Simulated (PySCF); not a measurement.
Choosing a molecule for a target property.

Species are written as SMILES; each is one conformer at its optimised geometry, gas phase, non-relativistic unless stated; the electronic structure was computed with PySCF and density fitting.

The conformers computed, where there is a choice (atom-mapped SMILES and torsion angles):
- `[CH3:1][P@:2](=[O:3])([CH2:4][SiH3:5])[C:6]([F:7])([F:8])[F:9]`: C1–P2–C4–Si5 160°, C1–P2–C6–F7 -62°
- `[F:1][B:2]([F:3])[SiH2:4][c:5]1[cH:6][cH:7][cH:8][s:9]1`: F1–B2–Si4–C5 15°, B2–Si4–C5–C6 -12°
- `[CH3:1][O:2][C:3]1=[CH:4][CH:5]=[CH:6][BH:7][CH:8]=[CH:9]1`: C1–O2–C3–C4 0°

**Question.** Wanted: static isotropic polarisability below 93 au (CAM-B3LYP/def2-SVPD) and HOMO–LUMO gap above 8.4 eV (CAM-B3LYP/def2-SVPD), at PBE0-D3(BJ)/def2-SVP geometries. Which candidate meets both?
A. `C(C[SiH2]CC=C)=C`
B. `C[CH2][Al]([CH2]C)[N]=C=O`
C. `O(C1C=CBC=CC=1)C`
D. `FC([P@@](=O)(C[SiH3])C)(F)F`
E. `FB(F)[SiH2]c1cccs1`

**Answer.** D. Computed values:
```
                    species  static isotropic polarisability  HOMO–LUMO gap
FC([P@@](=O)(C[SiH3])C)(F)F                          91.5 au       10.54 eV
  C[CH2][Al]([CH2]C)[N]=C=O                          94.5 au        8.76 eV
         FB(F)[SiH2]c1cccs1                         103.1 au        8.12 eV
           C(C[SiH2]CC=C)=C                         104.7 au        9.20 eV
           O(C1C=CBC=CC=1)C                         107.9 au        7.08 eV
```

**Question.** Wanted: lowest singlet excitation between 5.35 eV and 6 eV (TDDFT CAM-B3LYP/def2-SVPD) and HOMO energy below -8 eV (CAM-B3LYP/def2-SVPD), at PBE0-D3(BJ)/def2-SVP geometries. Which candidate meets both?
A. `FB(F)[SiH2]c1cccs1`
B. `C(C[SiH2]CC=C)=C`
C. `C[CH2][Al]([CH2]C)[N]=C=O`
D. `FC([P@@](=O)(C[SiH3])C)(F)F`
E. `O(C1C=CBC=CC=1)C`

**Answer.** A. Computed values:
| species | lowest singlet excitation | HOMO energy |
| --- | --- | --- |
| O(C1C=CBC=CC=1)C | 4.39 eV | -7.75 eV |
| C[CH2][Al]([CH2]C)[N]=C=O | 5.29 eV | -8.71 eV |
| FB(F)[SiH2]c1cccs1 | 5.41 eV | -8.35 eV |
| C(C[SiH2]CC=C)=C | 6.57 eV | -8.19 eV |
| FC([P@@](=O)(C[SiH3])C)(F)F | 7.47 eV | -9.78 eV |

Cost: 5 timed runs behind this (TDDFT CAM-B3LYP/def2-SVPD; inputs of 14 to 19 atoms) needed 2.2 to 8.5 min of wall time each (median 3.2 min), on one thread of various Arm Neoverse and Intel Xeon processors. The hosts were shared with other jobs, which can slow a run.
